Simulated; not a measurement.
`BB` + `CC(C)N` → `BNC(C)C` + BH₃  (cleavage of the B–B bond)

Calculated with an electronic-structure code (gas phase, PBE0-D4/def2-TZVP geometries, no zero-point term in ΔE). CBS: MP2 limit from def2 TZ/QZ plus the TZ coupled-cluster correction, frozen cores. This one scheme is used for every species. DFT in def2-TZVPP. One conformer a species, not always the lowest.

`BB`:

Cartesian coordinates in Å:
```
B 0.003 -0.596 -0.555
B -0.003 0.596 0.554
H -0.289 -0.403 -1.703
H 0.301 -1.724 -0.274
H 0.967 1.267 0.776
H -0.979 0.859 1.202
```

`CC(C)N`:

```xyz
13

C    -0.276   -0.797   -1.103
C     0.250   -0.186    0.182
C     0.457    1.311    0.040
N    -0.715   -0.429    1.248
H    -0.421   -1.875   -0.997
H    -1.239   -0.350   -1.365
H     0.421   -0.633   -1.928
H     1.231   -0.643    0.397
H     1.175    1.533   -0.753
H     0.839    1.746    0.968
H    -0.491    1.800   -0.198
H    -0.853   -1.423    1.383
H    -0.377   -0.054    2.126
```

`BNC(C)C`:

Cartesian coordinates in Å:
```
B 0.441 -2.240 0.175
N 0.348 -0.973 -0.370
C -0.141 0.232 0.276
C 0.951 1.289 0.342
C -1.383 0.757 -0.428
H 0.091 -2.410 1.309
H 0.869 -3.131 -0.500
H 0.640 -0.822 -1.326
H -0.410 -0.062 1.294
H 0.595 2.185 0.855
H 1.826 0.910 0.872
H 1.264 1.585 -0.665
H -2.168 -0.001 -0.446
H -1.770 1.646 0.075
H -1.153 1.033 -1.463
```

BH₃:

```xyz
4

B     0.000    0.000    0.000
H     0.283   -0.671    0.946
H     0.769    0.819   -0.403
H    -1.053   -0.148   -0.543
```

CCSD(T)/CBS gives -1.62 eV.

(1) Another level gave -1.50 eV. Which?
A. ωB97X-V/def2-TZVPP
B. MP2/def2-TZVPP
C. CAM-B3LYP-D4/def2-TZVPP
D. PBE0/def2-TZVPP

Largest T1 diagnostic among the species: 0.012.

## Answers

(1) D. PBE0 -1.50, ωB97X-V -1.56, CAM-B3LYP-D4 -1.63, MP2/def2-TZVPP -1.73 eV.

From r2SCAN to r2SCAN0 (25 % exact exchange), in def2-TZVPP and without D4, ΔE moves by −0.03 eV. The D4 term adds −0.04 eV with B3LYP and −0.03 eV with PBE0; it sums over pairs of atoms, weighted by their polarisabilities, and B3LYP, whose exchange is more repulsive, gets the larger term.

B3LYP here is the variant with VWN-RPA as its local correlation; programs differ in this.

CCSD(T)/CBS has its own doubt, a few kJ/mol and more with outer-core shells, so smaller differences from it don't rank the levels.

Wall-clock times of runs on species here (4 to 15 atoms): PBE0-D4/def2-TZVPP single point (4 runs), 0.45 to 2.7 s each; CAM-B3LYP-D4/def2-TZVPP single point (4 runs), 0.65 to 3.1 s each; B3LYP-D4/def2-TZVPP single point (4 runs), 0.55 to 4.7 s each; PBE0-D4/def2-TZVP relaxation (4 runs), 2 to 14 s each; CCSD(T)/def2-TZVPP single point (4 runs), 0.85 s to 11 min each; PBE0-D4/def2-TZVP vibrational analysis (4 runs), 3.5 s to 2.9 min each. They ran on 2 to 4 threads of Arm Neoverse V1 or Arm Neoverse V2 (where recorded). Some hosts were shared, and the program was a development build.
